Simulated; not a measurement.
Results of a calculation; reference values are marked as such.
Sr14+, 24 electrons, occupied as [Ne] 3s1.5 3p6 3d6 4p0.5 (fractional occupations, a model configuration).

Code: a radial shooting solver on a logarithmic mesh with Libxc functionals. Model: Dirac Kohn-Sham, PBE, spin-unpolarised, spherical densities, finite nucleus; open shells fill j = l - 1/2 first; Fermi nuclear charge, rms radius 4.224 fm.

Energy parts (eV):
| part | energy |
|---|---|
| total | -83916.029 |
| kinetic | 86524.528 |
| electron-nucleus | -192991.495 |
| Hartree | 25044.388 |
| exchange-correlation | -2493.450 |

Orbitals (lengths in bohr, moments of r in powers of bohr; <r^-3> diverges for s and p1/2; r(max) is where P^2 peaks):
orbital  occ.  eigenvalue (eV)  <r^-3>   r(max)
1s1/2       2        -16343.72       -  0.02553
2s1/2       2        -2565.117       -   0.1451
2p1/2       2        -2372.624       -   0.1136
2p3/2       4        -2303.954    1719   0.1170
3s1/2     1.5        -695.0431       -   0.4244
3p1/2       2        -625.2476       -   0.4106
3p3/2       4        -613.0812   308.3   0.4184
3d3/2       4        -494.0447   45.24   0.3511
3d5/2       2        -491.7000   43.61   0.3532
4s1/2       0        -297.6644       -   0.9709
4p1/2     0.5        -272.7009       -   0.9948
4p3/2       0        -269.4664   82.48    1.008
4d3/2       0        -229.1178   11.69    1.042
4d5/2       0        -228.5068   11.28    1.046
4f5/2       0        -189.1807   1.939   0.9646
4f7/2       0        -189.0847   1.928   0.9655
5p1/2       0        -155.1100       -    1.859
5p3/2       0        -153.7083   35.80    1.877

The highest occupied level is 4p1/2 at -272.70 eV. The configuration is held as typed, so some empty levels lie below it. The density falls to 0.001 e/bohr^3 at r = 1.85 bohr.

The run behind this took 0.09 s of wall time on one thread (processor not recorded).
